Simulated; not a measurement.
A barrier at the coupled-cluster level

Start structure (CH5AlF2O, closed shell), relaxed at PBE0-D4/def2-TZVP:

| atom | x (Å) | y (Å) | z (Å) |
| --- | --- | --- | --- |
| Al1 | 0.1496 | -0.7655 | 0.3115 |
| C2 | 1.2186 | 0.7362 | -0.3039 |
| F3 | 0.3273 | -2.2299 | -0.4446 |
| F4 | -0.2768 | -0.8655 | 1.9264 |
| H5 | -1.8578 | 0.5298 | -0.6663 |
| O6 | -1.7097 | -0.2851 | -0.1759 |
| H7 | 2.2761 | 0.5743 | -0.0739 |
| H8 | 1.1571 | 0.8720 | -1.3885 |
| H9 | 0.9349 | 1.6803 | 0.1711 |
| H10 | -2.2192 | -0.2469 | 0.6440 |

The step: CH₃AlF₂ ([CH3][Al]([F])[F]) + H₂O → AlHOF₂ ([OH][Al]([F])[F]) + CH₄; bonds formed: C2–H5; dative contacts that become bonds: Al1–O6; bonds broken: Al1–C2, H5–O6. Basis: def2-TZVPP and def2-QZVPP; cores frozen in the correlated methods. Extrapolation: Hartree–Fock as exp(−7.88 √X), correlation as X^−2.97. Energies below are by CCSD(T) at an estimated basis limit (MP2 extrapolated from triple and quadruple zeta, plus CCSD(T) − MP2 in triple zeta).

**Question.** What are the electronic barrier and the energy of the step, from the start structure to the end structure? (An estimate is asked for; the value comes from the calculation.)

**Answer.** Computed: Barrier 95.6 kJ/mol; step energy -43.4 kJ/mol (downhill); reverse barrier, their difference, 139.0 kJ/mol. Barrier and step energy count from the start structure, the reverse barrier from the end structure.

The saddle point: One imaginary mode of 1258i cm⁻¹.
```json
{"pair": "Al1–O6", "start (Å)": "1.98", "saddle (Å)": "1.82", "end (Å)": "1.68"}
{"pair": "C2–H5", "start (Å)": "3.10", "saddle (Å)": "1.47", "end (Å)": "1.10"}
{"pair": "Al1–C2", "start (Å)": "1.94", "saddle (Å)": "2.08", "end (Å)": "2.62"}
{"pair": "H5–O6", "start (Å)": "0.96", "saddle (Å)": "1.21", "end (Å)": "2.49"}
```

Zero-point energy (harmonic, PBE0-D4): ZPE is 173.5 kJ/mol at the start and 163.0 kJ/mol at the saddle, so the barrier goes from 95.6 to 85.1 kJ/mol.

First-order rate constant out of the start structure at 698 K by transition-state theory, with harmonic vibrational free energies alone and no tunnelling: ΔA‡ = 97.9 kJ/mol, so k = (kB T/h) exp(−ΔA‡/kB T) ≈ 10^6 s⁻¹ (an order of magnitude at best: rotation, the number of equivalent paths and anharmonicity are left out).

T1 diagnostic: at most 0.012.

The step is the kind of ligand exchange by which a precursor binds to a hydroxyl group, or is hydrolysed, in atomic layer deposition of oxides.

Labels in which every atom is bracketed show which atoms are joined, not bond orders.

For scale, one of the runs: CCSD(T)/def2-TZVPP, 236 basis functions, launched by `dft run in.yaml --threads 4 --pin off --events-out ev --progress --plain --max-ram 9574MiB`. Time: 3.1 min of wall clock on 4 CPU threads of an Intel Xeon; the host was shared. Peak host memory: 4.6 GiB.
